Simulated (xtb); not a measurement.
The aim was a calculation of C₃H₁₂Si₃, charge +1, doublet, at a GFN2-xTB geometry (a state made from the parent by changing its charge; the spin is typed, not shown lowest), atoms displaced at random by about 0.06 Å a coordinate with xtb with GFN2-xTB.

Input for xtb:
```
$ xtb mol.xyz --gfn 2 --chrg 1 --uhf 1 --opt --alpb waer --json

# file mol.xyz
18

C     -0.78653025     1.26100891    -1.03241375
Si     1.08261633     1.40081208    -0.42943227
C      1.80254215    -0.30335941    -0.14535424
Si     0.67292627    -1.52721370     0.75521899
C     -0.99457425    -1.40432790     0.22335893
Si    -1.96838011     0.24213405    -0.01889474
H     -0.72446756     0.75090017    -2.14565446
H     -1.24281972     2.16503983    -1.26549799
H      1.83323012     2.06022499    -1.61166288
H      1.17229610     2.26368375     0.82863452
H      1.98258804    -0.65730435    -1.03352600
H      2.92368390    -0.05428235     0.29388026
H      1.42996665    -2.83906130     0.64235567
H      0.88178973    -1.07339093     2.31382060
H     -1.66604395    -2.14198041     0.76515481
H     -0.92047385    -1.87331876    -0.84708365
H     -1.98366248     0.89190657     1.32172874
H     -3.21628664     0.10918285    -0.54756967
```

Output, abridged:

```
   ID    Z sym.   atoms
    1    6 C      1, 3, 5
    2   14 Si     2, 4, 6
    3    1 H      7-18

           -------------------------------------------------
          |                Calculation Setup                |
           -------------------------------------------------

########################################################################
[ERROR] Program stopped due to fatal error
-2- Could not setup defaults
-1- solv_model_loadInternalParam: solvent: 'waer' is not parametrized
########################################################################
```

Problem. What went wrong, and how is it mended?

Solution. The solvent name is misspelt. The program stops before any SCF cycle: `-1- solv_model_loadInternalParam: solvent: 'waer' is not parametrized`. Mend: a solvent from the ALPB list, or none as in the mended run.
```diff
-$ xtb mol.xyz --gfn 2 --chrg 1 --uhf 1 --opt --alpb waer --json
+$ xtb mol.xyz --gfn 2 --chrg 1 --uhf 1 --opt --json
```
The mended run converges to -17.24330 Eh.
